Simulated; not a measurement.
Program: an electronic-structure code.

input.yaml

```yaml
crystal:
  periodic: [false, false, false]
  atoms:
    - { symbol: Ge, position_ang: [-0.159152, -0.199707, 0.202357] }
    - { symbol: Ge, position_ang: [-0.044763, -0.333271, 2.651492] }
    - { symbol: H, position_ang: [-0.68193, -1.705297, 2.984328] }
    - { symbol: H, position_ang: [1.43452, -0.270892, 3.076215] }
    - { symbol: H, position_ang: [-0.890643, 0.82733, 3.218314] }
    - { symbol: Cl, position_ang: [1.549989, -1.115915, -0.778813] }
    - { symbol: Cl, position_ang: [-0.295877, 1.859703, -0.58805] }
    - { symbol: Cl, position_ang: [-1.947552, -1.186558, -0.547776] }
    - { symbol: Cl, position_ang: [2.004846, 2.725839, 2.011018] }
    - { symbol: H, position_ang: [1.204262, 2.673167, 0.973316] }
basis:
  gaussian: { orbitals: def2-SVP }
hamiltonian:
  xc: pbe
neb:
  order_check: false
  images: 2
  f_tol: 0.03
  max_iterations: 8
  climbing: false
  final_atoms:
    - { symbol: H, position_ang: [-0.82817383, 1.21529404, 2.27851347] }
    - { symbol: Cl, position_ang: [2.49239502, 0.9259635, 0.51003935] }
    - { symbol: Cl, position_ang: [0.01832096, -1.47536457, -0.16371919] }
    - { symbol: Cl, position_ang: [-0.49762769, 1.87948698, -1.06783834] }
    - { symbol: Cl, position_ang: [1.85864, -0.0646792, -2.79489276] }
    - { symbol: H, position_ang: [-0.31129439, 1.24838587, 4.75320425] }
    - { symbol: H, position_ang: [0.74015418, -0.50750368, 3.2662192] }
    - { symbol: H, position_ang: [-1.73469364, -0.60349849, 3.77921556] }
    - { symbol: Ge, position_ang: [-0.53133728, 0.33773778, 3.51950029] }
    - { symbol: Ge, position_ang: [0.96731666, 0.31857675, -0.87784082] }
  initial_path: idpp
```

Command:

```bash
$ dft run input.yaml --threads 4 --pin off --max-ram 5120MiB --backend cpu --events-out ev --progress --plain --runs-dir out
```

Problem. What does the program answer?

Solution. The program refused the input.

```
Error: 10 input errors — fix all and re-run
  1. invalid value for `neb.final_atoms`: atom 0 is H but atom 0 of crystal.atoms is Ge — the final endpoint must list the same atoms in the same order
  2. invalid value for `neb.final_atoms`: atom 1 is Cl but atom 1 of crystal.atoms is Ge — the final endpoint must list the same atoms in the same order
  3. invalid value for `neb.final_atoms`: atom 2 is Cl but atom 2 of crystal.atoms is H — the final endpoint must list the same atoms in the same order
  4. invalid value for `neb.final_atoms`: atom 3 is Cl but atom 3 of crystal.atoms is H — the final endpoint must list the same atoms in the same order
  5. invalid value for `neb.final_atoms`: atom 4 is Cl but atom 4 of crystal.atoms is H — the final endpoint must list the same atoms in the same order
  6. invalid value for `neb.final_atoms`: atom 5 is H but atom 5 of crystal.atoms is Cl — the final endpoint must list the same atoms in the same order
  7. invalid value for `neb.final_atoms`: atom 6 is H but atom 6 of crystal.atoms is Cl — the final endpoint must list the same atoms in the same order
  8. invalid value for `neb.final_atoms`: atom 7 is H but atom 7 of crystal.atoms is Cl — the final endpoint must list the same atoms in the same order
  9. invalid value for `neb.final_atoms`: atom 8 is Ge but atom 8 of crystal.atoms is Cl — the final endpoint must list the same atoms in the same order
 10. invalid value for `neb.final_atoms`: atom 9 is Ge but atom 9 of crystal.atoms is H — the final endpoint must list the same atoms in the same order
```

Timing: the PBE/def2-SVP path search behind this (10 atoms in its input) lasted 0.03 s of wall time on 4 threads of Arm Neoverse V1. The host was shared, so the time is rough. The program was a development build.
